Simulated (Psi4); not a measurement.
The Psi4 input:
```
memory 2 GB

molecule {
0 2
  C     0.05670528    0.56724369    0.04838921
  N    -0.01997013   -0.72558280    0.00376502
  H    -1.05377040    1.07027414    0.08056194
  H    -0.51974016   -1.15452997   -0.78444967
  H     0.55626263    0.98072546    0.95604006
  H     0.53094003    0.97143428   -0.87978228
}

set basis sto-3g
set reference uhf

optimize('scf')
print_variables()
```

### Question
What does this run give for the nuclear repulsion energy, total energy at the end of the optimisation, number of basis functions, <S^2>?

### Answer

The nuclear repulsion energy is 35.3483 Eh. The total energy at the end of the optimisation is -93.4264 Eh and the number of basis functions is 14. The <S^2> is 0.760.

These values belong to the state on which the SCF converged, which isn't shown to be the lowest.
